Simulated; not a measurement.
Z-matrix (Å, degrees):
```
Ge
O 1 1.7778
O 1 1.7803 2 111.17
Ge 3 1.7802 1 145.07 2 -63.19
O 4 1.7778 3 111.17 1 63.19
O 1 1.7807 2 111.22 3 -123.96
Ge 6 1.7798 1 145.92 2 61.62
O 7 1.7795 6 111.19 1 63.47
Ge 8 1.7789 7 143.78 6 -61.69
O 9 1.7796 8 111.28 7 61.38
O 7 1.7799 8 111.16 9 62.26
Ge 11 1.7799 7 145.78 8 -62.99
O 12 1.7777 11 111.16 7 62.04
Ge 13 1.7819 12 145.05 11 -60.00
O 14 1.7773 13 111.26 12 60.26
O 14 1.7817 15 111.36 9 61.46
Ge 16 1.7777 14 144.93 15 -62.33
O 17 1.7798 16 111.36 14 -60.88
Ge 18 1.7799 17 146.11 16 61.19
O 19 1.7775 18 111.11 17 -61.33
C 9 1.9466 8 108.72 7 179.55
H 21 1.1093 9 106.46 8 57.04
H 21 1.1093 22 107.05 9 113.66
C 21 1.5306 22 112.06 23 123.25
H 24 1.1086 21 111.14 22 60.07
H 24 1.1087 25 107.34 21 -121.77
H 24 1.1095 25 107.81 26 -115.89
C 14 1.9466 15 108.94 9 179.53
H 28 1.1093 14 106.58 15 56.22
H 28 1.1093 29 107.08 14 113.73
C 28 1.5307 29 112.07 30 123.26
H 31 1.1086 28 111.13 29 60.11
H 31 1.1086 32 107.36 28 -121.74
H 31 1.1095 32 107.83 33 -115.92
C 12 1.9468 13 108.87 14 -178.26
H 35 1.1092 12 106.65 13 57.46
H 35 1.1094 36 107.06 12 113.62
C 35 1.5307 36 112.08 37 123.17
H 38 1.1086 35 111.14 36 179.25
H 38 1.1089 39 107.34 35 121.83
H 38 1.1095 39 107.82 40 115.83
C 7 1.9469 8 108.71 9 -179.63
H 42 1.1093 7 106.53 8 -58.51
H 42 1.1093 43 107.04 7 -113.61
C 42 1.5307 43 112.06 44 -123.16
H 45 1.1086 42 111.17 43 -179.18
H 45 1.1090 46 107.31 42 -121.84
H 45 1.1095 46 107.83 47 -115.78
C 17 1.9469 16 108.88 14 -179.13
H 49 1.1093 17 106.49 16 -55.62
H 49 1.1093 50 107.06 17 -113.73
C 49 1.5308 50 112.01 51 -123.20
H 52 1.1086 49 111.14 50 -60.48
H 52 1.1090 53 107.33 49 121.84
H 52 1.1095 53 107.83 54 115.81
C 19 1.9469 20 108.93 12 178.63
H 56 1.1092 19 106.67 20 -56.74
H 56 1.1094 57 107.07 19 -113.66
C 56 1.5308 57 112.08 58 -123.16
H 59 1.1086 56 111.14 57 -179.28
H 59 1.1089 60 107.33 56 -121.83
H 59 1.1095 60 107.82 61 -115.83
C 4 1.9470 5 108.77 17 179.62
H 63 1.1093 4 106.64 5 57.28
H 63 1.1094 64 107.05 4 113.62
C 63 1.5307 64 112.06 65 123.17
H 66 1.1086 63 111.15 64 179.25
H 66 1.1089 67 107.32 63 121.81
H 66 1.1095 67 107.82 68 115.83
C 1 1.9471 2 108.90 19 -179.63
H 70 1.1093 1 106.63 2 -60.79
H 70 1.1093 71 107.06 1 -113.69
C 70 1.5308 71 112.04 72 -123.17
H 73 1.1085 70 111.14 71 -178.93
H 73 1.1090 74 107.30 70 -121.83
H 73 1.1095 74 107.88 75 -115.79
```
Charge 0, spin multiplicity 1.

Task: What is the computed total energy, HOMO, HOMO–LUMO gap, dipole moment and LUMO (PBE0-D3(BJ)/def2-SVP // PBE-D3(BJ)/def2-SVP run with an electronic-structure code)?

Result: 
```yaml
total_energy: -18146.3565 Ha
HOMO: -8.02 eV
HOMO–LUMO gap: 7.63 eV
dipole_moment: 0.05 D
LUMO: -0.39 eV
```
